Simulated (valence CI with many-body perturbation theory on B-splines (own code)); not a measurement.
Questions on Ts¹¹²⁺

Level of theory: configuration interaction combined with many-body perturbation theory (CI+MBPT): three valence electrons over a frozen Dirac-Fock core [He], a basis of 11 s, 11 p, 9 d, 7 f, 5 g, 2 h, 1 i functions for each j, with the one-electron correlation potential Σ1 (screened to all orders), the two-electron term Σ2, the three-electron term Σ3, Breit, model QED; selected single and double excitations, second order for the rest (own B-spline code, finite nucleus).

No measured spectrum was set against this ion. As an estimate, large intervals hold to a few tenths of a per cent, small ones and those within an open d or f shell to about a per cent. The start configuration was taken from a lighter ion of the sequence.

Levels are named by their leading jj configuration (3d3/2^4 stands for four electrons in 3d with j = 3/2), which in mixed levels can hold well under half, so a name can repeat and another be missing.

Rates and lifetimes use the calculated energies. Strong lines usually hold to 10 to 20 %, long lifetimes can be off by a factor of two.

Question: What is the ground level?

Answer: (2s^2 2p1/2) J=1/2, composition 100 % 2s2 2p 2P°, g = 0.503.

Question: How well does LS coupling describe the low levels?

Answer: Among the lowest 20 levels the leading LS term, summed over configurations, holds 73 % on average. For single configurations the figures are 73 % in LS and 99 % in jj coupling. Terms mix most in the J = 3/2 level at 35921 eV, where the leading one holds 37 %.

Question: Where does the other parity begin?

Answer: At (2s 2p1/2^2) J=1/2, 427 eV.

Question: Name the longest-lived excited levels whose lifetime is computed, and their main decay.

Answer: (2s 2p1/2^2) J=1/2 at 427 eV lives 43.7 ps, mostly by E1 to (2s^2 2p1/2) J=1/2; (2s 2p1/2 2p3/2) J=5/2 at 15004 eV lives 1.13 ps, mostly by E2 to (2s 2p1/2^2) J=1/2.

Question: What are the static dipole polarisabilities of the lowest levels?

Answer: (2s^2 2p1/2) J=1/2 1.45e-05 bohr³, of which the core gives 1.65e-08.

Question: What is the ionisation energy?

Answer: 60758 eV.

Question: Among levels below 51425 eV, which E1 lines absorb most strongly from the ground level?

Answer: to (2s 2p1/2 2p3/2) J=3/2 at 0.08171 nm, f = 0.438; to (2s^2 3d3/2) J=3/2 at 0.03084 nm, f = 0.347; to (2s 2p1/2 2p3/2) J=1/2 at 0.08167 nm, f = 0.224.

Cost: the run behind this took 2.1 min on one thread of Arm Neoverse V1. The host was shared with other jobs, which can slow a run.
